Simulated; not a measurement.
The numbers below are computed, except where a source is named.
Ba3+, configuration [Kr] 4d10 5p5 4f2 (not the ground configuration).

Code: a radial shooting solver on a logarithmic mesh with Libxc functionals. Model: Dirac Kohn-Sham, BLYP, spin-unpolarised, spherical densities, finite nucleus; open shells are shared between the two j in proportion to 2j + 1; Fermi nuclear charge, rms radius 4.8378 fm.

Energy parts (eV):
| part | energy |
|---|---|
| total | -221369.07 |
| kinetic | 236291.28 |
| electron-nucleus | -537195.85 |
| Hartree | 84933.63 |
| exchange-correlation | -5398.13 |

Orbitals (lengths in bohr, moments of r in powers of bohr):
| orbital | occ. | eigenvalue (eV) | <1/r> | small-component weight |
|---|---|---|---|---|
| 1s1/2 | 2 | -37255.45 | 60.70 | 4.28e-02 |
| 2s1/2 | 2 | -5905.194 | 14.25 | 9.24e-03 |
| 2p1/2 | 2 | -5564.792 | 14.24 | 9.27e-03 |
| 2p3/2 | 4 | -5182.789 | 12.99 | 8.75e-03 |
| 3s1/2 | 2 | -1262.016 | 5.122 | 2.79e-03 |
| 3p1/2 | 2 | -1119.037 | 5.035 | 2.74e-03 |
| 3p3/2 | 4 | -1045.161 | 4.725 | 2.59e-03 |
| 3d3/2 | 4 | -794.1383 | 4.588 | 2.47e-03 |
| 3d5/2 | 6 | -778.3737 | 4.509 | 2.43e-03 |
| 4s1/2 | 2 | -264.0573 | 2.097 | 8.36e-04 |
| 4p1/2 | 2 | -212.1960 | 1.990 | 7.71e-04 |
| 4p3/2 | 4 | -196.9220 | 1.889 | 7.25e-04 |
| 4d3/2 | 4 | -112.3386 | 1.657 | 5.81e-04 |
| 4d5/2 | 6 | -109.7676 | 1.632 | 5.69e-04 |
| 5p1/2 | 1.66667 | -43.0341 | 0.7223 | 1.46e-04 |
| 5p3/2 | 3.33333 | -40.8092 | 0.6905 | 1.36e-04 |
| 4f5/2 | 0.857143 | -20.2266 | 0.9594 | 2.22e-04 |
| 4f7/2 | 1.14286 | -20.0549 | 0.9502 | 2.19e-04 |

The highest occupied level is 4f7/2 at -20.055 eV. The electron density at the nucleus is 3.226e+05 e/bohr^3. The density falls to 0.001 e/bohr^3 at r = 3.71 bohr.

The calculation behind this needed 0.19 s of wall time on one thread (processor not recorded).
